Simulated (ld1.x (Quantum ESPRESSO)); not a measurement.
krypton: TM pseudisation with LDA (PZ), fully relativistic reference atom.

ld1.x (Quantum ESPRESSO) 7.5 was run on this input:

```
&input
   title='Kr', zed=36., rel=2, dft='PZ', iswitch=3,
   config='[Ar] 3d10 4s2 4p6', rel_dist='average',
   nld=3, rlderiv=1.85, eminld=-4.0, emaxld=5.0, deld=0.02
 /
 &inputp
   pseudotype=2, tm=.true., lloc=1,
   nlcc=.false.,
   file_pseudopw='Kr.UPF', file_wfcaegen='ae.wfc', file_wfcncgen='nc.wfc', file_beta='beta', file_chi='chi'
 /
2
4S  1  0   2.00   0.00  1.20  1.20  0.0
4P  2  1   6.00   0.00  1.70  1.70  0.0
 &test
   configts(1)='4s2 4p6'
 /
```

Command:

```bash
ld1.x < Kr.in > Kr.out
```

The program printed (shortened: banner, matrices, multipoles, cross overlaps and the repeated all-electron block are left out):

```
Program LD1 v.7.5
     --------------------------- All-electron run ----------------------------

     Kr
     dirac relativistic calculation

     atomic number is 36.00
     dft =PZ   lsd =0 sic =0 latt =0  beta=0.20 tr2=1.0E-14
     Exchange-correlation= PZ
                           (   1   1   0   0   0   0   0)
     mesh =1217 r(mesh) = 101.13751 a.u. xmin = -7.00 dx = 0.01250
     1 Ry =  13.60569312 eV, c = 137.03599908

     n l j   nl                  e(Ry)          e(Ha)          e(eV)
     Spin orbit split results
     1 0 0.5 1S 1( 2.00)     -1038.5755      -519.2878    -14130.5398
     2 0 0.5 2S 1( 2.00)      -136.7752       -68.3876     -1860.9214
     2 1 0.5 2P 1( 2.00)      -123.7152       -61.8576     -1683.2315
     2 1 1.5 2P 1( 4.00)      -119.7664       -59.8832     -1629.5054
     3 0 0.5 3S 1( 2.00)       -19.3266        -9.6633      -262.9522
     3 1 0.5 3P 1( 2.00)       -14.7142        -7.3571      -200.1963
     3 1 1.5 3P 1( 4.00)       -14.1317        -7.0659      -192.2721
     3 2 1.5 3D 1( 4.00)        -6.0599        -3.0299       -82.4485
     3 2 2.5 3D 1( 6.00)        -5.9640        -2.9820       -81.1442
     4 0 0.5 4S 1( 2.00)        -1.7064        -0.8532       -23.2164
     4 1 0.5 4P 1( 2.00)        -0.7229        -0.3614        -9.8350
     4 1 1.5 4P 1( 4.00)        -0.6749        -0.3375        -9.1825
     Averaged results
     1 0     1S 1( 2.00)     -1038.5755      -519.2878    -14130.5398
     2 0     2S 1( 2.00)      -136.7752       -68.3876     -1860.9214
     2 1     2P 1( 6.00)      -121.0827       -60.5414     -1647.4141
     3 0     3S 1( 2.00)       -19.3266        -9.6633      -262.9522
     3 1     3P 1( 6.00)       -14.3259        -7.1629      -194.9135
     3 2     3D 1(10.00)        -6.0023        -3.0012       -81.6659
     4 0     4S 1( 2.00)        -1.7064        -0.8532       -23.2164
     4 1     4P 1( 6.00)        -0.6909        -0.3454        -9.4000

     final scf error:  7.1E-15 reached in  31 iterations

     Etot =   -5574.110337 Ry,   -2787.055168 Ha,  -75839.634673 eV

     Ekin =    5722.312458 Ry,    2861.156229 Ha,   77856.027262 eV
     Encl =  -13475.444788 Ry,   -6737.722394 Ha, -183342.766482 eV
     Eh   =    2365.253418 Ry,    1182.626709 Ha,   32180.912157 eV
     Exc  =    -186.231424 Ry,     -93.115712 Ha,   -2533.807611 eV

     normalization and overlap integrals

     s(1S/1S) =  1.000000  <r> =   0.0415  <r2> =    0.0023  r(max) =   0.0271
     s(2S/2S) =  1.000000  <r> =   0.1835  <r2> =    0.0398  r(max) =   0.1540
     s(2P/2P) =  1.000000  <r> =   0.1575  <r2> =    0.0304  r(max) =   0.1214
     s(2P/2P) =  1.000000  <r> =   0.1615  <r2> =    0.0319  r(max) =   0.1245
     s(3S/3S) =  1.000000  <r> =   0.5313  <r2> =    0.3248  r(max) =   0.4684
     s(3P/3P) =  1.000000  <r> =   0.5342  <r2> =    0.3343  r(max) =   0.4568
     s(3P/3P) =  1.000000  <r> =   0.5448  <r2> =    0.3475  r(max) =   0.4684
     s(3D/3D) =  1.000000  <r> =   0.5540  <r2> =    0.3786  r(max) =   0.4082
     s(3D/3D) =  1.000000  <r> =   0.5579  <r2> =    0.3839  r(max) =   0.4133
     s(4S/4S) =  1.000000  <r> =   1.5684  <r2> =    2.8250  r(max) =   1.3384
     s(4P/4P) =  1.000000  <r> =   1.9117  <r2> =    4.3077  r(max) =   1.5166
     s(4P/4P) =  1.000000  <r> =   1.9614  <r2> =    4.5392  r(max) =   1.5550

     ------------------------ End of All-electron run ------------------------

     --------------------- Generating NC pseudopotential ---------------------

      Generating local pot.: lloc=1, j= 0.50, matching radius rcloc =   1.7000

      Generating local pot.: lloc=1, j= 1.50, matching radius rcloc =   1.7000

     Fully relativistic calculation: |psi|^2

     Wfc 4S LC norm =  0.99986707 SC norm =  0.00012796 missing  0.00000497

      Wfc   4S  rcut= 1.211  Using Troullier-Martins method

     ------------------- End of pseudopotential generation -------------------

     Computing logarithmic derivative in   1.84089
     Computing logarithmic derivative in   1.84089
     Computing the partial wave expansion
     R is outside the sphere for l=    0 j= 0.50
       no projector for channel:   1
       no projector for channel:   1

     ---------------------- Testing the pseudopotential ----------------------

     Kr
     dirac relativistic calculation

     atomic number is 36.00   valence charge is  8.00
     dft =PZ   lsd =0 sic =0 latt =0  beta=0.20 tr2=1.0E-14
     mesh =1217 r(mesh) = 101.13751 xmin = -7.00 dx = 0.01250

     n l  j  nl             e AE (Ry)       e PS (Ry)    De AE-PS (Ry)
     1 0 0.5 4S   1( 2.00)       -1.70638       -1.70639        0.00001
     2 1 0.5 4P   1( 2.00)       -0.72286       -0.69044       -0.03242  !
     2 1 1.5 4P   1( 4.00)       -0.67490       -0.69044        0.01554  !

     eps = 8.7E-15  iter = 10

     Etot =   -5574.110337 Ry,   -2787.055168 Ha,  -75839.634673 eV
     Etotps =   -36.904160 Ry,     -18.452080 Ha,    -502.106681 eV

     Ekin =      11.394940 Ry,       5.697470 Ha,     155.036052 eV
     Encl =     -73.480070 Ry,     -36.740035 Ha,    -999.747287 eV
     Ehrt =      31.261428 Ry,      15.630714 Ha,     425.333403 eV
     Ecxc =      -6.235818 Ry,      -3.117909 Ha,     -84.842628 eV
     Epseu=       0.155360 Ry,       0.077680 Ha,       2.113780 eV

     ---------------------- End of pseudopotential test ----------------------
```

Generation and configuration tests took about 0.84 s on one core of a shared server CPU.
